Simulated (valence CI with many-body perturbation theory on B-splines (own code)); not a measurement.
**Cf⁵⁸⁺: what the settings do**

Calculated by configuration interaction combined with many-body perturbation theory (CI+MBPT): four valence electrons over a frozen Dirac-Fock core [Kr], radial functions for each j: 6 s, 6 p, 5 d, 5 f, 1 g, with the one-electron correlation potential Σ1, the two-electron term Σ2, the three-electron term Σ3, Breit, model QED; selected CI, second order for the rest, scaled by the run's own slope (own B-spline code, finite nucleus).

No measured spectrum was set against this ion. As an estimate, large intervals hold to a few tenths of a per cent, small ones and those within an open d or f shell to about a per cent. The list stops below the first excitations out of the core. Only levels of the ground parity were solved; by the run's estimate the other parity begins above the list, which can be wrong where configurations are misplaced.

The reference run has the lowest level (4d3/2^4) J=0 and an ionisation energy of 3748.43 eV. Its largest variational space holds 8595 state functions.

Levels are named by their leading jj configuration (3d3/2^4 stands for four electrons in 3d with j = 3/2), which in mixed levels can hold well under half, so a name can repeat and another be missing. Letters in brackets count levels of one name in rising energy.

Changed runs:
A. Breit term on → off; QED terms on → off; core polarisation of operators on → off
B. size limit of the variational space 10000 → 1500; second order for the rest on → off
C. box radius (bohr) 2.531 → 3.83
D. size limit of the variational space 10000 → 100; second order for the rest on → off (bad on purpose)

Excitation energies of the reference run in cm⁻¹, and shifts in cm⁻¹:

```tsv
Level	Reference	A	B	C	D
(4d3/2^3 4d5/2) J=1	606181	+9122	+183	-0.1	+1581
(4d3/2^3 4d5/2) J=4	665927	+12494	+677	-0.1	+3208
(4d3/2^3 4d5/2) J=2	682598	+10588	+819	-0.2	+3680
(4d3/2^3 4d5/2) J=3	696031	+10851	+623	-0.2	+3285
(4d3/2^2 4d5/2^2) J=2 [a]	1251260	+18410	+397	-0.2	+2488
(4d3/2^2 4d5/2^2) J=0 [a]	1254270	+17656	+4.5	-0.1	+597
(4d3/2^2 4d5/2^2) J=4 [a]	1271260	+20990	+484	-0.2	+2755
(4d3/2^2 4d5/2^2) J=3 [a]	1277860	+19676	+546	-0.2	+2422
(4d3/2^2 4d5/2^2) J=5	1297180	+22670	+412	-0.2	+2253
(4d3/2^2 4d5/2^2) J=6	1314230	+24878	+250	-0.2	+1892
(4d3/2^2 4d5/2^2) J=1	1321170	+18936	+377	-0.2	+1892
(4d3/2^2 4d5/2^2) J=3 [b]	1331890	+20475	+674	-0.3	+2930
Ionisation energy (eV)	3748.43	+3.49	+0.00097	-0.00069	+0.047
```

Run times: 5 timed runs behind this took 54 to 61 s of wall time each (median 59 s), on one thread of AMD EPYC 7R43 (Zen 3). The hosts were shared, so the times are rough.
